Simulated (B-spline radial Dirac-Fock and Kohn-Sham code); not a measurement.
## Binding energies of U⁷⁵⁺

System: the U⁷⁵⁺ ion, configuration 1s2 2s2 2p6 3s2 3p5; nuclear rms radius 5.8571 fm (A = 238).

Method: Dirac-Fock energy differences between relaxed states, corrected for Breit and QED terms. Computed with an atomic code on a B-spline grid. Correlation and solid-state effects are left out. Energies are counted from the vacuum level. Not every subshell is listed.

All terms are in eV, carry their sign (relaxation lowers the binding energy) and add up to the binding energy; ⟨r⟩ is the mean radius of the orbital in the initial state.

```csv
subshell,−ε (Koopmans),relaxation,Breit,QED,binding energy,⟨r⟩ (bohr)
K,123141.4,-39.42,-479.48,-256.70,122365.8,0.014
L1,28392.6,-8.43,-59.19,-43.46,28281.5,0.056
L2,27644.3,-11.67,-95.36,-3.75,27533.6,0.045
M1,11224.6,-1.02,-14.39,-11.68,11197.5,0.139
"M2,3",10240.6,-1.09,-15.75,-1.89,10221.9,0.144
```

For the deepest level, K (1s), the Breit terms make up -0.392 % of the binding energy, QED -0.210 % and orbital relaxation -0.032 %.

Going to the tabulated ground configuration of the next ion removes an electron from M2,3 (3p), computed at 10221.9 eV. NIST lists 9870 ± 100 eV as the ionisation energy of this species (theoretical), -351.91 eV from the computed value. Where a p, d or f shell is open in either ion the computed value averages over both j values and all terms, while the table refers to the lowest levels; that difference holds spin-orbit splitting (largest in heavy or highly charged ions), term energies where several electrons share open shells, and correlation, and it can reach 10 % or more.
